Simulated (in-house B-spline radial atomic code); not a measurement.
Ionisation energies along the 74-electron series, configuration [Xe] 4f14 5d6, as differences of self-consistent energies. NIST's values go from ground level to ground level; the uncertainty of those that are theory runs from under 0.1 % in few-electron ions to several per cent in heavy many-electron ones. Computed with an all-electron radial atomic-structure program (B-spline basis): non-relativistic Hartree-Fock, average of the configuration, point nuclei.

This level leaves out relativity, spin-orbit splitting included, which matters for heavy ions.

```json
{"ion": "At11+", "configuration after": "[Xe] 4f14 5d5", "ionisation energy (eV)": "217.9", "IE/(q+1)² (eV)": "1.5135", "-ε less Coulomb ΔSCF (eV)": "0.8556", "tabulated value (eV)": "212", "tabulated kind": "tabulated theory", "computed minus tabulated (eV)": "5.9"}
{"ion": "Rn12+", "configuration after": "[Xe] 4f14 5d5", "ionisation energy (eV)": "245.7", "IE/(q+1)² (eV)": "1.4537", "-ε less Coulomb ΔSCF (eV)": "0.85148", "tabulated value (eV)": "240", "tabulated kind": "tabulated theory", "computed minus tabulated (eV)": "5.7"}
{"ion": "Fr13+", "configuration after": "[Xe] 4f14 5d5", "ionisation energy (eV)": "274.7", "IE/(q+1)² (eV)": "1.4013", "-ε less Coulomb ΔSCF (eV)": "0.8484", "tabulated value (eV)": "269", "tabulated kind": "tabulated theory", "computed minus tabulated (eV)": "5.7"}
{"ion": "Ra14+", "configuration after": "[Xe] 4f14 5d5", "ionisation energy (eV)": "304.8", "IE/(q+1)² (eV)": "1.3549", "-ε less Coulomb ΔSCF (eV)": "0.84617", "tabulated value (eV)": "299", "tabulated kind": "tabulated theory", "computed minus tabulated (eV)": "5.8"}
{"ion": "Ac15+", "configuration after": "[Xe] 4f14 5d5", "ionisation energy (eV)": "336.2", "IE/(q+1)² (eV)": "1.3134", "-ε less Coulomb ΔSCF (eV)": "0.84464", "tabulated value (eV)": "330", "tabulated kind": "tabulated theory", "computed minus tabulated (eV)": "6.2"}
{"ion": "Th16+", "configuration after": "[Xe] 4f14 5d5", "ionisation energy (eV)": "368.8", "IE/(q+1)² (eV)": "1.2762", "-ε less Coulomb ΔSCF (eV)": "0.84368", "tabulated value (eV)": "362", "tabulated kind": "tabulated theory", "computed minus tabulated (eV)": "6.8"}
{"ion": "Pa17+", "configuration after": "[Xe] 4f14 5d5", "ionisation energy (eV)": "402.6", "IE/(q+1)² (eV)": "1.2426", "-ε less Coulomb ΔSCF (eV)": "0.84318", "tabulated value (eV)": "395", "tabulated kind": "tabulated theory", "computed minus tabulated (eV)": "7.6"}
{"ion": "U18+", "configuration after": "[Xe] 4f14 5d5", "ionisation energy (eV)": "437.6", "IE/(q+1)² (eV)": "1.2121", "-ε less Coulomb ΔSCF (eV)": "0.84309", "tabulated value (eV)": "431", "tabulated kind": "tabulated theory", "computed minus tabulated (eV)": "6.6"}
{"ion": "Np19+", "configuration after": "[Xe] 4f14 5d5", "ionisation energy (eV)": "473.7", "IE/(q+1)² (eV)": "1.1843", "-ε less Coulomb ΔSCF (eV)": "0.84334", "tabulated value (eV)": "466", "tabulated kind": "tabulated theory", "computed minus tabulated (eV)": "7.7"}
{"ion": "Pu20+", "configuration after": "[Xe] 4f14 5d5", "ionisation energy (eV)": "511.0", "IE/(q+1)² (eV)": "1.1587", "-ε less Coulomb ΔSCF (eV)": "0.84386", "tabulated value (eV)": "503", "tabulated kind": "tabulated theory", "computed minus tabulated (eV)": "8.0"}
{"ion": "Am21+", "configuration after": "[Xe] 4f14 5d5", "ionisation energy (eV)": "549.5", "IE/(q+1)² (eV)": "1.1353", "-ε less Coulomb ΔSCF (eV)": "0.84462", "tabulated value (eV)": "541", "tabulated kind": "tabulated theory", "computed minus tabulated (eV)": "8.5"}
{"ion": "Cm22+", "configuration after": "[Xe] 4f14 5d5", "ionisation energy (eV)": "589.1", "IE/(q+1)² (eV)": "1.1136", "-ε less Coulomb ΔSCF (eV)": "0.84558", "tabulated value (eV)": "580", "tabulated kind": "tabulated theory", "computed minus tabulated (eV)": "9.1"}
{"ion": "Bk23+", "configuration after": "[Xe] 4f14 5d5", "ionisation energy (eV)": "629.9", "IE/(q+1)² (eV)": "1.0935", "-ε less Coulomb ΔSCF (eV)": "0.84671", "tabulated value (eV)": "621", "tabulated kind": "tabulated theory", "computed minus tabulated (eV)": "8.9"}
{"ion": "Cf24+", "configuration after": "[Xe] 4f14 5d5", "ionisation energy (eV)": "671.8", "IE/(q+1)² (eV)": "1.0748", "-ε less Coulomb ΔSCF (eV)": "0.84798", "tabulated value (eV)": "662", "tabulated kind": "tabulated theory", "computed minus tabulated (eV)": "9.8"}
{"ion": "Es25+", "configuration after": "[Xe] 4f14 5d5", "ionisation energy (eV)": "714.8", "IE/(q+1)² (eV)": "1.0574", "-ε less Coulomb ΔSCF (eV)": "0.84937", "tabulated value (eV)": "705", "tabulated kind": "tabulated theory", "computed minus tabulated (eV)": "9.8"}
{"ion": "Fm26+", "configuration after": "[Xe] 4f14 5d5", "ionisation energy (eV)": "759.0", "IE/(q+1)² (eV)": "1.0412", "-ε less Coulomb ΔSCF (eV)": "0.85086", "tabulated value (eV)": "749", "tabulated kind": "tabulated theory", "computed minus tabulated (eV)": "10.0"}
{"ion": "Md27+", "configuration after": "[Xe] 4f14 5d5", "ionisation energy (eV)": "804.4", "IE/(q+1)² (eV)": "1.026", "-ε less Coulomb ΔSCF (eV)": "0.85243", "tabulated value (eV)": "794", "tabulated kind": "tabulated theory", "computed minus tabulated (eV)": "10.4"}
{"ion": "No28+", "configuration after": "[Xe] 4f14 5d5", "ionisation energy (eV)": "850.8", "IE/(q+1)² (eV)": "1.0117", "-ε less Coulomb ΔSCF (eV)": "0.85408", "tabulated value (eV)": "840", "tabulated kind": "tabulated theory", "computed minus tabulated (eV)": "10.8"}
```

Timing: 36 timed runs behind this took 0.07 to 0.26 s of wall time each (median 0.12 s), on one thread (processor not recorded).
